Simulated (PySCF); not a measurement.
Intended: CH$_{3}$Si, doublet, at a GFN2-xTB geometry, CASSCF(3,4)/6-31G (PySCF).

Here is a job for PySCF.
```python
from pyscf import gto, scf, mcscf
import numpy

mol = gto.M(
    atom='''
C    -1.048672    0.370083    0.256987
Si    0.553793   -0.274571   -0.140762
H    -1.913730   -0.277641    0.258895
H    -1.289245    1.381614   -0.048146
H     1.741904    0.519514    0.217997
''',
    basis='6-31g',
    charge=0,
    spin=1,
    verbose=4,
)

mf = scf.ROHF(mol)
mf.kernel()
mc = mcscf.CASSCF(mf, 4, 3)
mc.fix_spin_(ss=0.75)
mc.max_cycle_macro = 1
mc.kernel()
occ = numpy.linalg.eigvalsh(mc.fcisolver.make_rdm1(mc.ci, mc.ncas, mc.nelecas))[::-1]
ss = mc.fcisolver.spin_square(mc.ci, mc.ncas, mc.nelecas)[0]
print('natural occupations', occ.round(4), ' <S^2>', round(ss, 4))
```

Output, abridged:

```
******** <class 'pyscf.mcscf.mc1step.CASSCF'> ********
CAS (2e+1e, 4o), ncore = 10, nvir = 14
max_cycle_macro = 1
max_cycle_micro = 4
conv_tol = 1e-07
conv_tol_grad = None
orbital rotation max_stepsize = 0.02
orbital rotation threshold for CI restart = 0.01
augmented hessian ah_max_cycle = 30
augmented hessian ah_conv_tol = 1e-12
augmented hessian ah_linear dependence = 1e-14
augmented hessian ah_level shift = 1e-08
augmented hessian ah_start_tol = 2.5
augmented hessian ah_start_cycle = 3
augmented hessian ah_grad_trust_region = 3
kf_trust_region = 3
kf_interval = 4
ci_response_space = 4
ci_grad_trust_region = 3
with_dep4 0
natorb = False
canonicalization = True
sorting_mo_energy = False
ao2mo_level = 2
internal_rotation = False
******** <class 'pyscf.fci.addons.SpinPenaltyFCISolver'> ********
max. cycles = 50
conv_tol = 1e-08
davidson only = True
linear dependence = 1e-12
level shift = 0.001
max iter space = 12
nroots = 1
pspace_size = 400
spin = None
CASCI E = -328.393054912865  S^2 = 0.7500000
Set conv_tol_grad to 0.000316228
macro iter   1 ( 21 JK    4 micro), CASSCF E = -328.405991094469  dE = -1.29361816e-02  S^2 = 0.7500000
               |grad[o]|=0.0513  |grad[c]|=0.0161  |ddm|=0.0589  |maxRot[o]|= 0.28
1-step CASSCF not converged,   1 macro ( 21 JK   4 micro) steps
CASSCF canonicalization
Density matrix diagonal elements [1.80987803 1.00563866 0.18035714 0.00412616]
CASSCF energy = -328.405991094469
CASCI E = -328.405991094469  E(CI) = -1.93419573623521  S^2 = 0.7500000
natural occupations [1.8103 1.0069 0.1792 0.0037]  <S^2> 0.75
```

Q: Diagnose this run.

A: max_cycle_macro is too small. The run doesn't converge: `1-step CASSCF not converged,   1 macro ( 21 JK   4 micro) steps`. Mend: leave the default.
```diff
 mc.fix_spin_(ss=0.75)
-mc.max_cycle_macro = 1
 mc.kernel()
```
The mended run converges to -328.40668 Eh.
